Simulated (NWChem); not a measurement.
System: C2H5FOSi; SMILES F[C@@H]1CO[SiH2]1

```xyz
10

F      0.3312     1.9038     0.3052
C      0.0167     0.8191    -0.4756
C     -1.2873     0.1107    -0.0520
O     -0.8281    -1.2113     0.2638
Si     0.8048    -0.8583    -0.0116
H      0.0258     1.1313    -1.5328
H     -2.0547     0.0680    -0.8438
H     -1.7172     0.6135     0.8321
H      1.6682    -0.8685     1.2035
H      1.4250    -1.6940    -1.0806
```
Atoms are numbered in this order, from 1.

Program: NWChem. The geometry was optimised at PBE0/def2-SVP. Level: PBE0/def2-SVP with SMD (1 M gas to 1 M solution), gas-phase geometry. Reactions with the solvent are ignored.

For solvent toluene:

```yaml
cavity-dispersion-structure term (kcal/mol): -0.8
dipole in solution (D): 1.50
```

**Question.** Estimate the same quantities for solvent water.

**Answer.** The cavity-dispersion-structure term (kcal/mol) is 3.1 and the dipole in solution (D) comes out as 1.78.
